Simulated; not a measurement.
`CC#[C][SnH3]` + `CSS` → `CS[S][SnH3]` + `C#CC`  (ligand exchange at the Sn–C bond)

Program: an electronic-structure code. Geometries: PBE0-D4/def2-TZVP. ΔE: electronic, gas phase. CCSD(T)/CBS adds triple-zeta CCSD(T) − MP2 to the extrapolated MP2 energy (def2 sets, frozen cores). This one scheme is used for every species. Functionals use def2-TZVPP. def2 core potentials past Kr. For Sn outer-core shells are correlated without core-valence functions, which leaves a few kJ/mol of doubt a bond. Each species was taken in one conformer, which may not be the lowest.

| level | ΔE (eV) |
| --- | --- |
| r2SCAN-D4 | -0.48 |
| ωB97M-V | -0.44 |
| B2PLYP | -0.42 |
| HF/def2-TZVPP | -0.36 |
| SCS-MP2/def2-TZVPP | -0.36 |
| HF/def2-QZVPP | -0.36 |
| HF/CBS(def2) | -0.36 |
| MP2/CBS(def2) | -0.52 |

(1) What does CCSD(T)/CBS give? (Best estimate.)

Largest T1 diagnostic among the species: 0.013.

Answers

(1) The calculation gave: -0.48 eV. The listed levels differ from it by 0.00, 0.04, 0.06, 0.12, 0.12, 0.12, 0.12, -0.04 eV.

The D4 term adds −0.07 eV with B3LYP and −0.04 eV with PBE0; it sums over pairs of atoms, weighted by their polarisabilities, and B3LYP, whose exchange is more repulsive, gets the larger term.

B3LYP here is the variant with VWN-RPA as its local correlation; programs differ in this.

CCSD(T)/CBS has its own doubt, a few kJ/mol and more with outer-core shells, so smaller differences from it don't rank the levels.

Wall-clock times of runs on species here (7 to 10 atoms): PBE0-D4/def2-TZVPP single point (4 runs), 0.75 to 3.8 s each; B97M-V/def2-TZVPP single point (3 runs), 2.2 to 8 s each; PBE0-D4/def2-TZVP relaxation (4 runs), 4.9 to 35 s each; CCSD(T)/def2-TZVPP single point (4 runs), 7 s to 2.1 min each. They ran on 2 to 4 threads of Arm Neoverse V1 or Intel Xeon Platinum 8259CL (where recorded). Some hosts were shared with other jobs. The program was a development build.
